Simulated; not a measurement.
Problem. The mean radii <r> (bohr) of the occupied orbitals of an atom or ion are listed with their occupations. Method: Dirac Kohn-Sham, LDA (Slater exchange, Perdew-Wang correlation), spin-unpolarised, spherical densities, point nucleus; computed with a radial shooting solver on a logarithmic mesh with Libxc functionals.

orbital  occ.      <r>
1s1/2       2  0.01387
2s1/2       2  0.05746
2p1/2       2  0.04660
2p3/2       4  0.05669
3s1/2       2   0.1495
3p1/2       2   0.1405
3p3/2       4   0.1586
3d3/2       4   0.1368
3d5/2       6   0.1422
4s1/2       2   0.3239
4p1/2       2   0.3221
4p3/2       4   0.3573
4d3/2       4   0.3530
4d5/2       6   0.3634
4f5/2       6   0.3491
4f7/2       8   0.3540
5s1/2       2   0.6371
5p1/2       2   0.6527
5p3/2       1   0.7066

Name the element and its charge. Open shells, if any, fill j = l - 1/2 first.

Solution. Z = 91, protactinium, charge +26: Pa26+ in [Kr] 4d10 4f14 5s2 5p3. The 1s radius gives Z: for a bare nucleus <r> = (2 gamma + 1)/(2Z) with gamma = sqrt(1 - (Z/c)^2), 0.01371 bohr for Z = 91, and screening makes it slightly larger (0.01387 here). The occupations add up to 65, and the charge is Z minus that.

Time and hardware: the run behind this took 0.21 s (wall time) on one thread (processor not recorded).
